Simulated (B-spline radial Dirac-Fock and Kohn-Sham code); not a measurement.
**Relativistic shifts of the levels of Db²⁹⁺**

System: Db²⁹⁺, configuration [Xe] 4f14 5d8 (predicted ground configuration).

Both columns are ΔSCF binding energies of the configuration average from a radial atomic solver: non-relativistic Hartree-Fock with a point nucleus, and Dirac-Fock with a finite nucleus and the Coulomb interaction alone, averaged over the two j levels with weights 2j+1.

| shell | Hartree-Fock (eV) | Dirac-Fock (eV) | shift (eV) | shift (%) |
| --- | --- | --- | --- | --- |
| 1s | 133711.6 | 162754.7 | +29043.13 | +21.72 |
| 2s | 24664.5 | 32908.8 | +8244.29 | +33.43 |
| 2p | 23963.3 | 26850.0 | +2886.74 | +12.05 |
| 3s | 7163.5 | 9337.5 | +2174.02 | +30.35 |
| 3p | 6812.5 | 7658.5 | +846.02 | +12.42 |
| 4s | 2549.4 | 3185.9 | +636.43 | +24.96 |
| 4p | 2378.5 | 2622.5 | +244.05 | +10.26 |
| 4f | 1615.4 | 1552.1 | -63.24 | -3.91 |
| 5s | 1145.6 | 1343.5 | +197.92 | +17.28 |
| 5p | 1065.7 | 1140.2 | +74.49 | +6.99 |
| 5d | 922.5 | 921.1 | -1.41 | -0.15 |

Relativity binds 1s, 2s, 2p, 3s, 3p, 4s, 4p, 5s, 5p more strongly, among those listed most of all 2s in relative terms, and 4f, 5d more weakly, because the contracted s and p shells screen the nucleus better.

Values without a named source are computed, but for edge energies of neutral atoms, which are taken from tables.
